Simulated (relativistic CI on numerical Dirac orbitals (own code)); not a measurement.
Electric-dipole transitions in Sg34+

Calculated at this level of theory: Dirac-Coulomb-Breit CI, KLI orbitals optimised for each configuration, QED by a radiative potential, unscaled Slater integrals (own radial code, finite nucleus).

CI space (outside the closed core [Kr] 4d10 4f14): 5s2 5p6 5d4, 5s2 5p6 5d3 5f, 5s2 5p5 5d5, 5s2 5p6 5d3 5g, 5s2 5p6 5d3 6s, 5s 5p6 5d5, 5s2 5p6 5d2 5f 6s, 5s2 5p6 5d3 6p, 5s 5p6 5d4 5f, 5s2 5p6 5d2 6s 6p, 5s2 5p6 5d3 6d, 5s2 5p6 5d2 6s2, 5s2 5p6 5d 5f 6s2, 5s2 5p6 5d 5g 6s2, 5s2 5p6 5d 6s2 6p, 5p6 5d6, 5p5 5d7. Double excitations out of closed p, d and f shells are left out; levels of such configurations are missing from the list, as are those of other unlisted configurations, and high levels can miss mixing partners.

```tsv
λ vac (Å)	Lower	Upper	A (s⁻¹)	E lower (cm⁻¹)	E upper (cm⁻¹)
52.881	5s2 5p6 5d4 3P_0 [1]	5s2 5p6 5d3 5f 3D°_1 [119]	6.00e+12	0	1891025
53.294	5s2 5p6 5d4 5D_1 [2]	5s2 5p6 5d3 5f 3F°_2 [198]	5.09e+11	201550	2077941
53.560	5s2 5p6 5d4 5D_1 [2]	5s2 5p6 5d3 5f 5P°_1 [193]	2.43e+12	201550	2068604
53.742	5s2 5p6 5d4 5D_1 [2]	5s2 5p6 5d3 5f 3D°_2 [190]	3.59e+11	201550	2062296
53.871	5s2 5p6 5d4 5D_1 [2]	5s2 5p6 5d3 5f 3P°_1 [188]	4.70e+11	201550	2057831
54.666	5s2 5p6 5d4 3F_3 [5]	5s2 5p6 5d3 5f 3F°_2 [198]	7.66e+11	248660	2077941
55.224	5s2 5p6 5d4 5D_2 [4]	5s2 5p6 5d3 5f 3G°_3 [186]	4.30e+11	240835	2051647
57.137	5s2 5p6 5d4 5D_1 [2]	5s2 5p5 5d5 3F°_2 [143]	2.37e+11	201550	1951721
57.285	5s2 5p6 5d4 5D_1 [2]	5s2 5p5 5d5 3P°_2 [141]	2.40e+11	201550	1947201
57.960	5s2 5p6 5d4 3F_4 [3]	5s2 5p6 5d3 5f 3D°_3 [148]	5.08e+11	234608	1959946
58.833	5s2 5p6 5d4 3F_4 [3]	5s2 5p6 5d3 5f 3D°_3 [136]	2.71e+11	234608	1934321
58.863	5s2 5p6 5d4 5D_2 [4]	5s2 5p6 5d3 5f 3F°_2 [140]	2.63e+11	240835	1939702
61.153	5s2 5p6 5d4 3H_4 [8]	5s2 5p6 5d3 5f 3F°_4 [195]	2.28e+11	435419	2070666
61.255	5s2 5p6 5d4 5D_3 [9]	5s2 5p6 5d3 5f 3F°_4 [195]	2.89e+11	438139	2070666
61.501	5s2 5p6 5d4 5D_2 [7]	5s2 5p6 5d3 5f 3G°_3 [186]	2.35e+11	425657	2051647
61.716	5s2 5p6 5d4 3H_5 [10]	5s2 5p6 5d3 5f 3F°_4 [195]	4.48e+11	450342	2070666
61.757	5s2 5p6 5d4 3H_4 [8]	5s2 5p6 5d3 5f 3G°_5 [187]	3.43e+11	435419	2054662
62.103	5s2 5p6 5d4 3G_4 [14]	5s2 5p6 5d3 5f 3F°_3 [200]	7.16e+11	472131	2082350
62.332	5s2 5p6 5d4 3H_5 [10]	5s2 5p6 5d3 5f 3G°_5 [187]	5.92e+11	450342	2054662
62.710	5s2 5p6 5d4 1I_6 [12]	5s2 5p6 5d3 5f 3G°_5 [187]	6.43e+11	460031	2054662
63.135	5s2 5p6 5d4 3H_5 [10]	5s2 5p6 5d3 5f 3K°_6 [179]	2.57e+11	450342	2034239
63.371	5s2 5p6 5d4 5D_1 [2]	5s2 5p6 5d3 5f 3P°_2 [77]	3.43e+11	201550	1779564
63.524	5s2 5p6 5d4 1I_6 [12]	5s2 5p6 5d3 5f 3K°_6 [179]	2.27e+11	460031	2034239
63.635	5s2 5p6 5d4 3H_4 [8]	5s2 5p6 5d3 5f 3I°_5 [168]	1.75e+11	435419	2006890
63.716	5s2 5p6 5d4 1I_6 [12]	5s2 5p6 5d3 5f 3H°_5 [178]	2.91e+11	460031	2029499
63.731	5s2 5p6 5d4 5D_3 [9]	5s2 5p6 5d3 5f 5G°_4 [169]	1.90e+11	438139	2007223
64.026	5s2 5p6 5d4 1I_6 [12]	5s2 5p6 5d3 5f 3K°_7 [173]	3.42e+11	460031	2021907
64.211	5s2 5p6 5d4 3G_4 [14]	5s2 5p6 5d3 5f 3H°_5 [178]	1.91e+11	472131	2029499
64.231	5s2 5p6 5d4 3H_5 [10]	5s2 5p6 5d3 5f 5G°_4 [169]	2.07e+11	450342	2007223
64.282	5s2 5p6 5d4 5D_2 [4]	5s2 5p6 5d3 5f 3F°_3 [79]	1.97e+11	240835	1796478
64.430	5s2 5p6 5d4 3F_4 [17]	5s2 5p6 5d3 5f 3F°_4 [195]	2.90e+11	518599	2070666
64.560	5s2 5p6 5d4 3F_3 [5]	5s2 5p6 5d3 5f 3G°_4 [80]	2.30e+11	248660	1797606
64.647	5s2 5p6 5d4 1I_6 [12]	5s2 5p6 5d3 5f 3I°_5 [168]	1.95e+11	460031	2006890
64.989	5s2 5p6 5d4 5D_2 [4]	5s2 5p6 5d3 5f 3P°_2 [77]	2.18e+11	240835	1779564
65.126	5s2 5p6 5d4 1I_6 [12]	5s2 5p6 5d3 5f 3I°_6 [166]	2.13e+11	460031	1995522
65.178	5s2 5p6 5d4 3F_4 [3]	5s2 5p6 5d3 5f 3H°_5 [76]	2.37e+11	234608	1768870
65.742	5s2 5p6 5d4 3H_5 [10]	5s2 5p6 5d3 5f 3I°_5 [152]	1.52e+11	450342	1971442
66.062	5s2 5p6 5d4 3H_5 [10]	5s2 5p6 5d3 5f 3G°_4 [150]	1.77e+11	450342	1964082
66.128	5s2 5p6 5d4 3F_4 [3]	5s2 5p6 5d3 5f 3G°_3 [74]	3.39e+11	234608	1746837
66.461	5s2 5p6 5d4 5D_2 [4]	5s2 5p5 5d5 3D°_1 [73]	4.27e+11	240835	1745484
66.479	5s2 5p6 5d4 3F_3 [5]	5s2 5p5 5d5 3D°_2 [75]	4.45e+11	248660	1752893
66.803	5s2 5p6 5d4 3F_4 [3]	5s2 5p5 5d5 3F°_3 [71]	1.89e+11	234608	1731539
67.035	5s2 5p6 5d4 3F_4 [3]	5s2 5p5 5d5 3F°_4 [69]	3.05e+11	234608	1726371
67.260	5s2 5p6 5d4 5D_1 [2]	5s2 5p5 5d5 5F°_1 [63]	2.87e+11	201550	1688312
68.035	5s2 5p6 5d4 3P_0 [1]	5s2 5p5 5d5 3D°_1 [38]	3.03e+11	0	1469828
```

Terms are leading LS components. Brackets give the number of a level in order of energy, since labels repeat. The list gives strong lines, with weight on those to low levels, without lines whose two gauges differ by over a factor of 2.5, among the lowest 200 of 2221 levels, so that lines to higher ones, which can be the strongest, are missing. Levels whose partners in the same complex of configurations lie outside the list can be far off, and so can their lines. Rates are taken at the computed energies, electric ones in the length gauge.

At this charge energies of transitions that change n are usually good to better than 1 %, and those within a shell (Δn = 0) to a few per cent. Terms inside the open d or f shell come out 10 to 20 % too wide with unscaled integrals.

LS names give the leading component of a level, which can be under half, so a name can repeat, a term be missing and a line seem to break the LS rules.

The run behind this took 3.8 s (wall time) on one thread of Arm Neoverse N1. The host was shared with other jobs.
